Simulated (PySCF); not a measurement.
Species: C₄H₅F₃O.
Atom-mapped SMILES: `[F:1][C:2]([F:3])([F:4])[C@@H:5]1[CH2:6][CH2:7][O:8]1`

Geometry (GFN2-xTB, Å), atoms numbered from 1 in this order:
```xyz
13
C4H5F3O angstrom
F      2.4709   -0.0136    1.0685
C      1.6069   -0.2240    0.0730
F      2.0185   -1.3331   -0.5696
F      1.7406    0.7882   -0.7898
C      0.1677   -0.3926    0.5616
C     -0.8729   -0.4241   -0.5628
C     -1.3444    0.9061    0.0367
O     -0.3659    0.8124    1.0840
H      0.1578   -1.2142    1.2874
H     -1.5832   -1.2421   -0.4951
H     -0.4640   -0.3662   -1.5679
H     -1.1787    1.7876   -0.5859
H     -2.3576    0.9160    0.4421
```

NICS = −σ at a ghost point: NICS(0) at the centroid of the ring atoms, NICS(1) 1 Å to either side along the normal of their mean plane, zz for the tensor component along that normal. Level: GIAO PBE0/pcSseg-1 (PySCF, non-relativistic, gas phase) on the GFN2-xTB geometry, one conformer.

Ring bond lengths (Å), with Mayer bond orders in brackets: C5–C6 1.532 (1.02), C6–C7 1.533 (1.04), C7–O8 1.436 (0.92), O8–C5 1.418 (0.96).

Problem. Give the NICS values of each ring in ppm.

Solution. 
| ring | type | NICS(0) | NICS(1), two faces | NICS(1)zz, two faces | rms pucker (Å) | centre to ring atoms, mean (Å) |
| --- | --- | --- | --- | --- | --- | --- |
| C5–C6–C7–O8 | 4-membered ring with O; formal bonds all single | 0.5 | 1.6 / 1.4 | 3.5 / 3.3 | 0.01 | 1.05 |

Problem. What do they say, and how far can they be read as aromaticity?

Solution. 
- C5–C6–C7–O8: mean NICS(1)zz 3.4 ppm, deshielded. C5, C6, C7 have four or more neighbours; no verdict on aromaticity is drawn.

Problem. At the second NICS(1) probe listed for ring C5–C6–C7–O8, 1 Å off the ring, how large is the induced field along the normal in 9.4 T applied along it?

Solution. NICSzz × B0 = 3.3 ppm × 9.4 T = 31 μT, along the applied field.

Problem. What are the shieldings of the ring atoms and their hydrogens in the same run (means over atoms taken as equivalent)?

Solution. 
```json
{"atoms": "C5", "environment": "sp3 carbon bound to oxygen", "σ isotropic (ppm)": "105.7"}
{"atoms": "C6", "environment": "four-membered-ring carbon", "σ isotropic (ppm)": "162.2"}
{"atoms": "C7", "environment": "sp3 carbon bound to oxygen", "σ isotropic (ppm)": "114.6"}
{"atoms": "O8", "environment": "cyclic ether oxygen", "σ isotropic (ppm)": "304.8"}
{"atoms": "H9", "environment": "methine hydrogen", "σ isotropic (ppm)": "26.86"}
{"atoms": "H10", "environment": "methylene hydrogen", "σ isotropic (ppm)": "28.77"}
{"atoms": "H11", "environment": "methylene hydrogen", "σ isotropic (ppm)": "28.96"}
{"atoms": "H12", "environment": "methylene hydrogen", "σ isotropic (ppm)": "26.76"}
{"atoms": "H13", "environment": "methylene hydrogen", "σ isotropic (ppm)": "26.88"}
```

The run took 39 s (grids of density and orbitals included) on Arm Neoverse N1, one thread, no GPU, shared host with 64 logical CPUs at a one-minute load of 59, and the process peaked at 0.69 GiB of memory. This is the whole shielding run at PBE0/pcSseg-1, SCF included.
